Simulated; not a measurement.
The numbers below are computed, except where a source is named.
Db2+, configuration [Rn] 5f14 6d0.5 7s1 7p1.5 (fractional occupations, a model configuration). Level of theory: scalar-relativistic Kohn-Sham, BLYP, spin-unpolarised, spherical densities, finite nucleus; Fermi nuclear charge, rms radius 5.96 fm (estimated from 0.836 A^(1/3) + 0.57 fm) (a radial shooting solver on a logarithmic mesh with Libxc functionals).

Unscreened Slater integrals over Kohn-Sham orbitals (cm^-1).

integral,value
"F0(7p,7p)",56350
"F2(7p,7p)",31230
"F0(7p,6d)",66511
"F2(7p,6d)",26352
"G1(7p,6d)",14686
"G3(7p,6d)",11536
"F0(7p,7s)",62842
"G1(7p,7s)",34110
"F0(7p,5f)",72865
"F2(7p,5f)",11963
"G2(7p,5f)",3087.8
"G4(7p,5f)",2779.2
"F0(6d,6d)",96490
"F2(6d,6d)",51560
"F4(6d,6d)",34430
"F0(6d,7s)",82059
"G2(6d,7s)",30794
"F0(6d,5f)",120280
"F2(6d,5f)",36078
"F4(6d,5f)",18204
"G1(6d,5f)",15475
"G3(6d,5f)",12711
"G5(6d,5f)",9903.1
"F0(7s,7s)",74292
"F0(7s,5f)",93951
"G3(7s,5f)",4968.6
"F0(5f,5f)",222750
"F2(5f,5f)",111760
"F4(5f,5f)",73610
"F6(5f,5f)",54319

Derived for the open shells (J is the average intra-shell exchange parameter used in DFT+U). 6d: Racah B = F2/49 - 5 F4/441 = 661.9 cm^-1, C = 35 F4/441 = 2733 cm^-1, C/B = 4.13, F4/F2 = 0.668, J = (F2 + F4)/14 = 6142 cm^-1. 7p: J = F2/5 = 6246 cm^-1.

The calculation behind this needed 0.22 s of wall time on one thread (processor not recorded).
